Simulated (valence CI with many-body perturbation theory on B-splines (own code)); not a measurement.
Bk LVII: calculated level list

Method: configuration interaction combined with many-body perturbation theory (CI+MBPT): five valence electrons over a frozen Dirac-Fock core [Kr], radial functions for each j: 7 s, 7 p, 8 d, 6 f, 4 g, 1 h, with the one-electron correlation potential Σ1, the two-electron term Σ2, the three-electron term Σ3, Breit, model QED; selected CI, second order for the rest, scaled by the run's own slope (own B-spline code, finite nucleus).

The last digits are not significant, and no measured levels were compared; by estimate large intervals hold to a few tenths of a per cent, small ones and those within an open d or f shell to about a per cent. Excitations out of the core, of the other parity, are not computed and may begin above about 201 eV (a cautious bound); beyond it only levels of the ground parity were kept, without lifetimes.

Levels 1 to 37 of 37, with energies above the lowest level, (4d3/2^4 4d5/2) J=5/2. "Leading %" is the weight of the configuration and term that name the level; weights of strongly mixed levels are sums over their largest components and can fall short. In the jj column 3d3/2^4 stands for four electrons in 3d with j = 3/2. Lifetimes count E1, E2, E3, M1 and M2 decay at the calculated energies, and are blank where another channel may lead or the interval is too uncertain; long ones can be off by a factor of two.

| No. | Configuration | Term | J | E (cm⁻¹) | Leading % | Leading jj | Lifetime |
| --- | --- | --- | --- | --- | --- | --- | --- |
| 1 | 4d⁵ | ²D | 5/2 | 0 | 28 | 4d3/2^4 4d5/2 (99 %) |  |
| 2 | 4d⁵ | ⁶S | 5/2 | 545520 | 30 | 4d3/2^3 4d5/2^2 (98 %) | 209 ns |
| 3 | 4d⁵ | ⁴G | 7/2 | 597550 | 29 | 4d3/2^3 4d5/2^2 (100 %) | 470 ns |
| 4 | 4d⁵ | ⁴D | 3/2 | 605910 | 37 | 4d3/2^3 4d5/2^2 (99 %) | 229 ns |
| 5 | 4d⁵ | ²H | 11/2 | 608250 | 47 | 4d3/2^3 4d5/2^2 (100 %) |  |
| 6 | 4d⁵ | ²G | 9/2 | 631600 | 37 | 4d3/2^3 4d5/2^2 (99 %) | 347 μs |
| 7 | 4d⁵ | ²D | 5/2 | 649410 | 40 | 4d3/2^3 4d5/2^2 (98 %) | 16.1 μs |
| 8 | 4d⁵ | ²F | 7/2 | 667360 | 40 | 4d3/2^3 4d5/2^2 (99 %) | 11.2 μs |
| 9 | 4d⁵ | ²S | 1/2 | 670480 | 36 | 4d3/2^3 4d5/2^2 (98 %) | 81.6 μs |
| 10 | 4d⁵ | ²D | 3/2 | 753810 | 66 | 4d3/2^3 4d5/2^2 (98 %) | 3.61 μs |
| 11 | 4d⁵ | ⁶S | 5/2 | 1136500 | 39 | 4d3/2^2 4d5/2^3 (98 %) | 112 ns |
| 12 | 4d⁵ | ⁴D | 7/2 | 1179400 | 52 | 4d3/2^2 4d5/2^3 (100 %) | 192 ns |
| 13 | 4d⁵ | ⁴G | 11/2 | 1185400 | 51 | 4d3/2^2 4d5/2^3 (100 %) | 286 ns |
| 14 | 4d⁵ | ⁴G | 9/2 | 1192300 | 65 | 4d3/2^2 4d5/2^3 (99 %) | 286 ns |
| 15 | 4d⁵ | ⁴D | 1/2 | 1211600 | 79 | 4d3/2^2 4d5/2^3 (99 %) | 153 ns |
| 16 | 4d⁵ | ²I | 13/2 | 1212600 | 100 | 4d3/2^2 4d5/2^3 (100 %) | 1.46 μs |
| 17 | 4d⁵ | ⁴P | 3/2 | 1220800 | 54 | 4d3/2^2 4d5/2^3 (99 %) | 121 ns |
| 18 | 4d⁵ | ²F | 5/2 | 1224200 | 42 | 4d3/2^2 4d5/2^3 (99 %) | 210 ns |
| 19 | 4d⁵ | ²H | 9/2 | 1252100 | 52 | 4d3/2^2 4d5/2^3 (100 %) | 193 ns |
| 20 | 4d⁵ | ²G | 7/2 | 1261700 | 61 | 4d3/2^2 4d5/2^3 (100 %) | 594 ns |
| 21 | 4d⁵ | ²D | 3/2 | 1268400 | 81 | 4d3/2^2 4d5/2^3 (98 %) | 456 ns |
| 22 | 4d⁵ | ⁴F | 5/2 | 1268500 | 66 | 4d3/2^2 4d5/2^3 (99 %) | 174 ns |
| 23 | 4d⁵ | ⁴P | 1/2 | 1297900 | 50 | 4d3/2^2 4d5/2^3 (96 %) | 254 ns |
| 24 | 4d⁵ | ²G | 7/2 | 1301900 | 49 | 4d3/2^2 4d5/2^3 (99 %) | 367 ns |
| 25 | 4d⁵ | ²G | 9/2 | 1341000 | 81 | 4d3/2^2 4d5/2^3 (99 %) | 679 ns |
| 26 | 4d⁵ | ²P | 3/2 | 1403900 | 74 | 4d3/2^2 4d5/2^3 (99 %) | 652 ns |
| 27 | 4d⁵ | ²D | 5/2 | 1427100 | 82 | 4d3/2^2 4d5/2^3 (98 %) | 428 ns |
| 28 | 4d⁵ | ⁴P | 5/2 | 1781100 | 33 | 4d3/2 4d5/2^4 (98 %) |  |
| 29 | 4d⁵ | ²F | 7/2 | 1826100 | 28 | 4d3/2 4d5/2^4 (99 %) |  |
| 30 | 4d⁵ | ⁴D | 3/2 | 1837200 | 33 | 4d3/2 4d5/2^4 (99 %) |  |
| 31 | 4d⁵ | ²H | 11/2 | 1837400 | 53 | 4d3/2 4d5/2^4 (100 %) |  |
| 32 | 4d⁵ | ²G | 9/2 | 1864500 | 47 | 4d3/2 4d5/2^4 (99 %) |  |
| 33 | 4d⁵ | ²D | 5/2 | 1884500 | 54 | 4d3/2 4d5/2^4 (98 %) |  |
| 34 | 4d⁵ | ²G | 7/2 | 1899800 | 47 | 4d3/2 4d5/2^4 (99 %) |  |
| 35 | 4d⁵ | ²S | 1/2 | 1922900 | 40 | 4d3/2 4d5/2^4 (97 %) |  |
| 36 | 4d⁵ | ²D | 3/2 | 2001300 | 73 | 4d3/2 4d5/2^4 (98 %) |  |
| 37 | 4d⁵ | ²D | 5/2 | 2463600 | 34 | 4d5/2^5 (99 %) |  |

The ionisation energy to 4d⁴ ³P0 of the next ion comes out as 3471.5 eV (NIST: 3469 ± 5 eV (theoretical)). All 37 levels together are meant to be complete up to 1620900 cm⁻¹.

Run time: the calculation behind this took 6.4 min on one thread of Intel Xeon at 2.3 GHz. The host was shared, so the time is rough.
